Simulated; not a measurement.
Relaxation path of [SeO2Cl]− (start shape: T-shaped, trans O/O). Calculation: PBE-D3(BJ)/def2-TZVPD, restricted.

```xyz
4

Se    -0.5330     0.0000     0.0000
O     -0.5330     0.0000     1.6075
O     -0.5330     0.0000    -1.6075
Cl     1.5989     0.0000     0.0000
```
Charge -1, spin multiplicity 1.

Energy above the end point at the optimiser's evaluations (trial steps that it rejected included):

```
evaluation | kcal/mol
        1 | ############################## 84.36
        2 | ####################### 63.50
        3 | ##################### 58.10
        4 | #################### 57.47
        5 | #################### 56.87
        6 | #################### 56.94
        7 | #################### 55.91
        8 | ################### 54.73
        9 | ################### 53.77
       10 | ################### 52.60
       11 | ################## 50.26
       12 | ################ 46.24
       13 | ############### 42.11
       14 | ############## 38.17
       15 | ############# 37.06
       17 | ############# 35.64
       18 | ############ 34.72
       19 | ########### 31.05
       20 | ########## 26.96
       21 | ######## 21.96
       22 | ###### 16.61
       23 | #### 10.71
       24 | ### 9.21
       25 | ## 4.93
       26 | # 1.67
       27 |  0.05
       28 |  0.00
       29 |  0.00
       30 |  0.00
       31 |  0.00
```

Distances along the way (Å):

| evaluation | Se1–Cl4 | Se1–O2 | Se1–O3 |
|---|---|---|---|
| 1 | 2.13 | 1.61 | 1.61 |
| 7 | 2.71 | 1.71 | 1.71 |
| 13 | 3.88 | 1.63 | 1.63 |
| 19 | 4.37 | 1.65 | 1.65 |
| 25 | 2.92 | 1.66 | 1.66 |
| 31 | 2.53 | 1.65 | 1.65 |

Outcome: the intended bonds are there, in a shape that is pyramidal, angles summing to 318°; minimum (Cs). The run left the plane of its flat start without a push: numerical noise or an electronic solution of lower symmetry broke it.
